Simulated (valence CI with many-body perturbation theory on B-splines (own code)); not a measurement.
# Fr LXV: calculated level list

Computed by valence CI with perturbative core correlation (CI+MBPT): five valence electrons over a frozen Dirac-Fock core [Ar], a basis of 7 s, 7 p, 8 d, 6 f, 4 g, 1 h functions for each j, with the one-electron correlation potential Σ1 (screened to all orders), the two-electron term Σ2, the three-electron term Σ3, Breit, model QED; selected single and double excitations, second order for the rest, scaled by the run's own slope (own B-spline code, finite nucleus).

No measured spectrum was set against this ion. As an estimate, large intervals hold to a few tenths of a per cent, small ones and those within an open d or f shell to about a per cent. Among the levels kept, up to 340 cm⁻¹ of a level comes from second order outside the variational space, and about a tenth of that is noise between levels of different J, which matters for small intervals. The list stops below the first excitations out of the core. Only levels of the ground parity were solved; by the run's estimate the other parity begins above the list, which can be wrong where configurations are misplaced.

Levels 1 to 18 of 18, with energies above the lowest level, (3d3/2^4 3d5/2) J=5/2. "Leading %" is the weight of the configuration and term that name the level; weights of strongly mixed levels are sums over their largest components and can fall short, so below about 35 % the name and the second component can differ from the true leading terms, or belong to a minority configuration. In the jj column 3d3/2^4 stands for four electrons in 3d with j = 3/2. Lifetimes count E1, E2, E3, M1 and M2 decay at the calculated energies, and are blank where another channel may lead or the interval is too uncertain; long ones can be off by a factor of two.

| No. | Configuration | Term | J | E (eV) | Leading % | Second component | Lifetime | Leading jj |
| --- | --- | --- | --- | --- | --- | --- | --- | --- |
| 1 | 3d5 | 2D | 5/2 | 0.00 | 28 | 23 % 3d5 4P |  | 3d3/2^4 3d5/2 (99 %) |
| 2 | 3d5 | 6S | 5/2 | 137.80 | 30 | 23 % 3d5 4P | 24.7 ns | 3d3/2^3 3d5/2^2 (98 %) |
| 3 | 3d5 | 4G | 7/2 | 151.08 | 30 | 27 % 3d5 2F | 57.5 ns | 3d3/2^3 3d5/2^2 (100 %) |
| 4 | 3d5 | 2H | 11/2 | 151.76 | 47 | 28 % 3d5 4G |  | 3d3/2^3 3d5/2^2 (100 %) |
| 5 | 3d5 | 4D | 3/2 | 154.17 | 37 | 26 % 3d5 4P | 26.6 ns | 3d3/2^3 3d5/2^2 (100 %) |
| 6 | 3d5 | 2G | 9/2 | 159.67 | 36 | 23 % 3d5 4F | 108 μs | 3d3/2^3 3d5/2^2 (99 %) |
| 7 | 3d5 | 2D | 5/2 | 165.13 | 40 | 22 % 3d5 2F | 2.65 μs | 3d3/2^3 3d5/2^2 (99 %) |
| 8 | 3d5 | 2F | 7/2 | 170.11 | 39 | 36 % 3d5 2G | 874 ns | 3d3/2^3 3d5/2^2 (99 %) |
| 9 | 3d5 | 2S | 1/2 | 171.70 | 36 | 34 % 3d5 4P | 15.5 μs | 3d3/2^3 3d5/2^2 (97 %) |
| 10 | 3d5 | 2D | 3/2 | 194.20 | 66 | 16 % 3d5 4F | 478 ns | 3d3/2^3 3d5/2^2 (98 %) |
| 11 | 3d5 | 6S | 5/2 | 287.45 | 39 | 26 % 3d5 4G | 13.2 ns | 3d3/2^2 3d5/2^3 (98 %) |
| 12 | 3d5 | 4G | 11/2 | 297.87 | 51 | 48 % 3d5 2I | 34.0 ns | 3d3/2^2 3d5/2^3 (100 %) |
| 13 | 3d5 | 4D | 7/2 | 298.36 | 52 | 43 % 3d5 4G | 22.8 ns | 3d3/2^2 3d5/2^3 (100 %) |
| 14 | 3d5 | 4G | 9/2 | 300.66 | 65 | 34 % 3d5 2G | 34.0 ns | 3d3/2^2 3d5/2^3 (99 %) |
| 15 | 3d5 | 2I | 13/2 | 303.32 | 100 |  | 181 ns | 3d3/2^2 3d5/2^3 (100 %) |
| 16 | 3d5 | 4D | 1/2 | 308.36 | 79 | 19 % 3d5 2S | 18.1 ns | 3d3/2^2 3d5/2^3 (99 %) |
| 17 | 3d5 | 4P | 3/2 | 309.59 | 54 | 36 % 3d5 4F | 14.3 ns | 3d3/2^2 3d5/2^3 (99 %) |
| 18 | 3d5 | 2F | 5/2 | 310.28 | 42 | 34 % 3d5 4D | 25.0 ns | 3d3/2^2 3d5/2^3 (99 %) |

The ionisation energy to 3d4 3P_0 of the next ion comes out as 7172.3 eV (NIST: 7172 ± 24 eV (theoretical)). All 18 levels together are meant to be complete up to 311.13 eV.

Time and hardware: the run behind this took 42 s of wall time on one thread of Arm Neoverse V1. The host was shared with other jobs.
